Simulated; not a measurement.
Isolated molecules relaxed with PBE0-D4/def2-TZVP; ΔE leaves out vibrations. CCSD(T)/CBS is the MP2 limit (def2-TZVPP, def2-QZVPP) plus CCSD(T) − MP2 in def2-TZVPP, frozen cores. This one scheme is used for every species. Functionals use def2-TZVPP. B3LYP here is the variant with VWN-RPA as its local correlation; programs differ in this. Scalar relativity is left out up to krypton. Each species was taken in one conformer, which may not be the lowest.

`FC[NH][ZnH]` + `C=CCF` → `C=[CH][ZnH]` + `FCNCF`  (formal exchange of groups at a Zn–N bond)

**Question.** Is it downhill or uphill in electronic energy at CCSD(T)/CBS, and by how much? (Best estimate.)

**Answer.** Computed: Uphill: ΔE = +49.4 kJ/mol.

**Question.** What do these levels give: r2SCAN-D4, PBE0-D4, B3LYP-D4, ωB97X-V, r2SCAN, PBE0, B3LYP, MP2/def2-TZVPP, CCSD/def2-TZVPP, SCS-MP2/def2-QZVPP, HF/CBS(def2), MP2/CBS(def2)? (Best estimate.)

**Answer.** The calculation gave: r2SCAN-D4 46.2, PBE0-D4 42.5, B3LYP-D4 44.9, ωB97X-V 44.2, r2SCAN 46.3, PBE0 42.6, B3LYP 45.0, MP2/def2-TZVPP 46.8, CCSD/def2-TZVPP 46.4, SCS-MP2/def2-QZVPP 50.0, HF/CBS(def2) 48.1, MP2/CBS(def2) 50.9 kJ/mol.

Largest T1 diagnostic among the species: 0.015.

Wall times of runs on species here: CCSD(T)/def2-TZVPP single point (2 runs), 2.1 s to 3.1 min each. They ran on 2 to 4 threads of AMD EPYC 7R13 or AMD EPYC 7R43, plus one NVIDIA H100 GPU for one of the runs. Shared hosts and GPUs; development build.
